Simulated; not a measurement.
Consider the ligand exchange at the Si–I bond: `C=C[SiH2]I` + silanol → `C=C[SiH2]O[SiH3]` + HI.

Computed with an electronic-structure code on PBE0-D4/def2-TZVP structures; ΔE is electronic, products minus reactants. CBS: MP2 limit from def2 TZ/QZ plus the TZ coupled-cluster correction, frozen cores. DFT in def2-TZVPP. HSE06 is defined as in plane-wave codes. def2 core potentials past Kr. For I outer-core shells are correlated without core-valence functions, which leaves a few kJ/mol of doubt a bond. Each species was taken in one conformer, which may not be the lowest.

| level | ΔE (kJ/mol) |
| --- | --- |
| LDA (SPW92) | -15.4 |
| revPBE | -3.6 |
| BLYP | -21.5 |
| HSE06 | -9.6 |

**Question.** What does CCSD(T)/CBS give? (Estimate.)

**Answer.** The calculation gave: -19.2 kJ/mol. The listed levels differ from it by 3.8, 15.6, -2.3, 9.6 kJ/mol.

**Question.** What do rigid-rotor, harmonic-oscillator terms from PBE0-D4/def2-TZVP frequencies (298.15 K, 1 bar) make of the CCSD(T)/CBS value? (An estimate is asked.)

**Answer.** The calculation gave: ΔZPE = -9.9 kJ/mol, ΔH = -26.9 kJ/mol, ΔS = -5 J/(mol·K), ΔG = -25.3 kJ/mol. Modes under 50 cm⁻¹ make the entropy rough.

Largest T1 diagnostic among the species: 0.011.

From BLYP to BHLYP (50 % exact exchange), in def2-TZVPP and without D4, ΔE moves by −8.6 kJ/mol. In def2-TZVPP, CCSD(T) changes the Hartree–Fock value by +8.2 kJ/mol (the triples alone add +2.7 kJ/mol) and MP2 changes it by +17.4 kJ/mol. At CCSD(T), def2-SVP lies −9.8 kJ/mol from the extrapolated value and def2-TZVPP −7.7 kJ/mol.

CCSD(T)/CBS has its own doubt, a few kJ/mol and more with outer-core shells, so smaller differences from it don't rank the levels.

Wall-clock times of runs on species here (2 to 13 atoms): PBE0-D4/def2-TZVPP single point (4 runs), 0.35 to 4 s each; CCSD(T)/def2-SVP single point (4 runs), 0.35 to 7 s each; PBE0-D4/def2-TZVP relaxation (4 runs), 2 s to 1.7 min each; PBE0-D4/def2-TZVP vibrational analysis (4 runs), 3.6 s to 3.6 min each; CCSD(T)/def2-TZVPP single point (4 runs), 0.8 s to 4.2 min each. They ran on 2 to 4 threads of Arm Neoverse V1 (where recorded). Some hosts were shared, so the times are rough. The program was a development build.
